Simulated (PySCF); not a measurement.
F3Sc, charge -1, doublet, at a GFN2-xTB geometry (such geometries of metal compounds can be far from the true shape) (the multiplicity is a formal guess) (in this run its highest filled SCF level lies above zero, so its values depend strongly on the basis, on diffuse functions most of all). Base run: B3LYP/STO-3G in PySCF.

Geometry (Å):
```xyz
4

Sc     0.0000     0.0000     0.0000
F     -1.5579    -0.9655     0.0659
F     -0.0010     1.6958    -0.6984
F      1.5589    -0.7303     0.6325
```
Charge -1, spin multiplicity 2.
Orbitals are unrestricted.
All else is at PySCF's defaults.
Base energy -1048.36795 Eh.

The base run was repeated with changes; each row names its change, and settings that it needs were set with it.

```
change                                                            ΔE vs base (kcal/mol)       <S^2>  SCF cycles        outcome
----------------------------------------------------------------  ---------------------  ----------  ----------  -------------
base                                                                              0.000       0.753           8      converged
charge = 0; multiplicity = 1                                                     -58.24       0.000           8      converged
charge = -1; multiplicity = 6; reference = restricted open-shell                      -           -          50  not converged
charge = -1; multiplicity = 6                                                         -           -          50  not converged
charge = 1; multiplicity = 2                                                 (withheld)  (withheld)          10      converged
charge = 0; multiplicity = 3; reference = restricted open-shell                    63.3       2.000           9      converged
reference = restricted open-shell                                                 0.354       0.750           7      converged
charge = 1; multiplicity = 2; reference = restricted open-shell                   165.1       0.750           9      converged
charge = 0; multiplicity = 3                                                 (withheld)  (withheld)          10      converged
charge = -1; multiplicity = 4                                                     215.9       3.763          10      converged
charge = -2; multiplicity = 1                                                     255.8       0.000           7      converged
```

**Question.** What belongs in the gaps?

**Answer.** 
- charge = 1; multiplicity = 2, ΔE vs base (kcal/mol): 162.9
- charge = 1; multiplicity = 2, <S^2>: 0.768
- charge = 0; multiplicity = 3, ΔE vs base (kcal/mol): 61.30
- charge = 0; multiplicity = 3, <S^2>: 2.015

Open shells are given as the SCF converged; they aren't shown to be the lowest states, and a large step between rows can be another state.

All states are at the same geometry, so the differences are vertical. Another spin state of an ion may lie lower. Anions depend strongly on diffuse functions, and one that lies above the neutral species isn't bound at this level. A row whose <S^2> is well above S(S+1) is a mixture of spin states.
